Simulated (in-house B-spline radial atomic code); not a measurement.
A run on Tc⁻ that did not converge. Method: scalar-relativistic (X2C) wB97X, spin-polarised, spherical fractional occupations, Fermi nucleus of rms radius 4.41117 fm; computed with an all-electron radial atomic-structure program (B-spline basis).

Command:
```bash
python run_scf.py task.json out
```
Settings (nuclear radius in fm, mass in u):
```
Z                43
configuration    [Kr] 4d6 5s2
hamiltonian      x2c
method           wb97x
spin_polarised   True
nucleus          fermi
rms_radius       4.41117
atomic_mass      96.90636
speed_of_light   137.035999084
```

First and last ten iterations of the last attempt (damped for 15 steps, keeping 80 % of the old Fock matrix, then DIIS):
```
 iter        energy (Eh)    residual
    1       -4278.555244    4.45e-01
    2       -4280.482109    3.04e-01
    3       -4282.772612    2.01e-01
    4       -4284.003917    1.44e-01
    5       -4284.655637    9.52e-02
    6       -4284.994784    7.42e-02
    7       -4285.168564    5.59e-02
    8       -4285.257321    4.02e-02
    9       -4285.411947    2.43e-02
   10       -4285.420809    1.75e-02
  111       -4285.428659    2.05e-03
  112       -4285.428408    5.94e-04
  113       -4285.428456    2.01e-03
  114       -4285.428555    1.41e-03
  115       -4285.428517    1.17e-03
  116       -4285.428553    2.21e-03
  117       -4285.428677    3.09e-03
  118       -4285.428853    2.70e-03
  119       -4285.428604    1.61e-03
  120       -4285.428488    1.99e-03
 not converged after 120 iterations
```

The smallest residual met was 4.8e-04; the threshold is about 4e-07. No energy from this run should be used.Radii and densities under X2C are those of the two-component orbitals, without the picture-change correction, which makes inner s shells of heavy atoms about 5 % too small.

The calculation behind this lasted 16 s of wall time on one thread (processor not recorded).
